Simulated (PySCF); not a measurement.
**Core binding energy against partial charge**

Species: C4H4BF3.
SMILES with atom numbers: `[F:1]/[CH:2]=[C:3]1/[CH2:4][C@@H:5]1[B:6]([F:7])[F:8]`

Binding energies: delta-SCF UKS SCAN, pcX-2 on the ionised atom, pcseg-1 elsewhere, spin-free X2C in PySCF 2.14.0. Charges: PBE0/pcSseg-1 ground-state density, for the ionised atom.

```tsv
atom	environment	C 1s (eV)	Mulliken (e)	IAO (e)	Hirshfeld (e)	ESP (e)
C3	fully substituted alkene carbon	291.03	-0.239	-0.050	-0.037	+0.062
C5	sp3 carbon bound to boron	291.14	-0.433	-0.328	-0.121	-0.321
C4	allylic carbon	291.59	-0.141	-0.256	-0.069	-0.451
C2	vinylic C–F carbon	292.91	+0.263	+0.134	+0.037	-0.075
```

Question: Give the correlation coefficient and slope of binding energy on charge for each scheme.

Answer: Mulliken: r = 0.95, slope 2.8 eV per e; Hirshfeld: r = 0.81, slope 10.6 eV per e; IAO: r = 0.72, slope 3.0 eV per e; ESP: r = 0.12, slope 0.4 eV per e. Mulliken charges have the highest r, on only 4 points.

Question: The point-charge model writes a binding energy as kq + V + constant, with V the potential of the other atoms' charges at the site. What does it give with the Mulliken charges?

Answer: V = Σ 14.40 eV Å × q/r over all other atoms: +1.47 eV at C3, +5.39 eV at C5, +1.57 eV at C4, -3.78 eV at C2. Fitting binding energy − V to q gives k = 15.4 eV per e and leaves an rms residual of 0.39 eV, against 0.24 eV for the fit on q alone. The model has no term for differences in relaxation between sites.

Isolated species at its PBE0-D3(BJ)/def2-SVP geometry (one conformer only).

Conformer computed: `[F:1]/[CH:2]=[C:3]1/[CH2:4][C@@H:5]1[B:6]([F:7])[F:8]`: C4–C5–B6–F7 -27°.

Run times: of two timed runs behind this (inputs of 12 atoms), the shorter needed 24 s of wall time and the longer 84 s, on one thread (processor not recorded). Among them: PBE0/pcSseg-1 NMR shielding, 24 s.
